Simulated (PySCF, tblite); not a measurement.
Isomers of C3H4F3O (doublet state). Computed with GFN2-xTB (tblite): harmonic, unscaled wavenumbers at the GFN2-xTB geometry, gas phase. Errors from tens to a few hundred cm⁻¹ against measured bands are possible. One conformer each. Open shells enter through the occupations alone, without spin polarisation, and single modes of such species can be off by tens of per cent.

Electronic energies: B3LYP/pcH-1 single points on the GFN2-xTB geometries (PySCF, gas phase).

```
                SMILES  electronic energy, lowest = 0 (kJ/mol)
       C[C](O)C(F)(F)F                                     0.0
[CH2][C@@H](O)C(F)(F)F                                    52.0
       [CH2]COC(F)(F)F                                    42.2
```

Q: How do GFN2-xTB zero-point energies change the relative energies?

A: 
```tsv
SMILES	ZPE (kJ/mol)	of it from modes above 1550 cm⁻¹	electronic (kJ/mol)	with ZPE, lowest = 0 (kJ/mol)	lowest mode (cm⁻¹)	rings
C[C](O)C(F)(F)F	178.0	74.5	0.0	0.0	35	0
[CH2]COC(F)(F)F	173.9	71.7	42.2	38.1	50	0
[CH2][C@@H](O)C(F)(F)F	174.5	76.2	52.0	48.5	62	0
```

The zero-point energies span 4.1 kJ/mol, from `[CH2]COC(F)(F)F` to `C[C](O)C(F)(F)F`. The order is unchanged.

Q: And how do the electronic energies of GFN2-xTB itself compare?

A: `C[C](O)C(F)(F)F` 0.0; `[CH2]COC(F)(F)F` 25.4; `[CH2][C@@H](O)C(F)(F)F` 68.6 kJ/mol, lowest = 0. Against the energies above, taken from the same isomer `C[C](O)C(F)(F)F`, the largest difference is 16.8 kJ/mol.

Wall-clock times with 11 atoms in the input: PySCF (3 runs), 32 to 37 s each. They ran on one thread of Arm Neoverse V1 or Arm Neoverse V2. The times give a sense of scale. The hosts were shared, so the times are rough.
